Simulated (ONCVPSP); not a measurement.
## Logarithmic derivatives: holmium (Ho), ONCV

ONCVPSP 4.0.1 input, shortened (lines: element, Z, core and valence counts, functional; n l f; lmax; l rc ep ncon nbas qcut; lloc lpopt rc5 dvloc0; l nproj debl; icmod fcfact rcfact), PBEsol, scalar-relativistic:

```
  Ho 67.00    9    3  -116133      upf
    1    0    2.00
    2    0    2.00
    2    1    6.00
    3    0    2.00
    3    1    6.00
    3    2   10.00
    4    0    2.00
    4    1    6.00
    4    2   10.00
    4    3   11.00
    5    0    2.00
    5    1    6.00
    3
    0    2.00    0.00    3    7    6.40
    1    2.30    0.00    4    7    6.80
    2    2.40    0.04    3    8    4.00
    3    1.25    0.00    4    9   12.60
    3    5    1.25    0.00
    0    2    1.80
    1    2    2.40
    2    1    4.00
    3    0    3.30
    0    0.00    0.00
```

In the s channel the program set the typed energies aside and used -2.378, 0.050 Ha. In the d channel the program set the typed energies aside and used 0.050 Ha.

The phase is arctan(r·R′/R) of the radial function R(r), unwrapped; energies in Ha, scanned from -4 to 5 Ha. A pole is an energy at which the radial function vanishes at the test radius. The pseudo phase is shifted by a multiple of π to meet the all-electron one at the reference energy, and phase errors are pseudo minus all-electron; the curves can meet again beyond the range given. Levels narrower than the energy grid can be missing from the lists of poles. Where the grid stepped over a known ghost or core level, its pole and its step of π were put in at the level’s energy.

```csv
channel,radius (bohr),reference energy (Ha),"poles, all-electron","poles, pseudo",unbroken range about the reference energy with phases within 0.05 rad,phase error 1 Ha above the reference energy (rad)
s,2.03,-2.38,"-2.05, 4.29","-2.05, 4.10",the whole range,-0.000
p,2.33,-1.47,"-1.19, 3.37","-2.48, -1.19, 3.36",above -2.5,+0.000
d,2.43,0.05,"0.22, 4.42",0.22,below 1.3,+0.017
f,1.27,-0.64,0.05,0.19,-1.0 to 0.2,+0.060
```

Note: ghosts flagged at negative energy: s at -349.2 eV, p at -67.5 eV; GHOST(+) flagged for d at 142.8 eV. A true bound ghost makes a file unfit for plane-wave use.

Phases in the d channel:

| E (Ha) | all-electron | pseudo |
| --- | --- | --- |
| -3.98 | 1.381 | 1.381 |
| -3.74 | 1.373 | 1.373 |
| -3.50 | 1.363 | 1.363 |
| -3.26 | 1.351 | 1.351 |
| -3.02 | 1.337 | 1.337 |
| -2.78 | 1.321 | 1.321 |
| -2.54 | 1.300 | 1.301 |
| -2.30 | 1.275 | 1.275 |
| -2.06 | 1.241 | 1.242 |
| -1.82 | 1.194 | 1.195 |
| -1.58 | 1.123 | 1.125 |
| -1.34 | 1.003 | 1.007 |
| -1.10 | 0.762 | 0.770 |
| -0.86 | 0.175 | 0.193 |
| -0.62 | -0.730 | -0.719 |
| -0.38 | -1.204 | -1.201 |
| -0.14 | -1.410 | -1.410 |
| 0.10 | -1.527 | -1.527 |
| 0.34 | -1.610 | -1.610 |
| 0.58 | -1.683 | -1.681 |
| 0.82 | -1.761 | -1.754 |
| 1.06 | -1.862 | -1.845 |
| 1.30 | -2.025 | -1.979 |
| 1.54 | -2.364 | -2.225 |
| 1.78 | -3.140 | -2.761 |
| 2.02 | -3.917 | -3.585 |
| 2.26 | -4.253 | -4.080 |
| 2.50 | -4.408 | -4.304 |
| 2.74 | -4.496 | -4.422 |
| 2.98 | -4.553 | -4.495 |
| 3.22 | -4.594 | -4.545 |
| 3.46 | -4.626 | -4.582 |
| 3.70 | -4.652 | -4.611 |
| 3.94 | -4.674 | -4.634 |
| 4.18 | -4.694 | -4.654 |
| 4.42 | -4.712 | -4.671 |
| 4.66 | -4.730 | -4.687 |
| 4.90 | -4.748 | -4.702 |

The ONCVPSP run behind this took 4.3 s on one thread (processor not recorded).
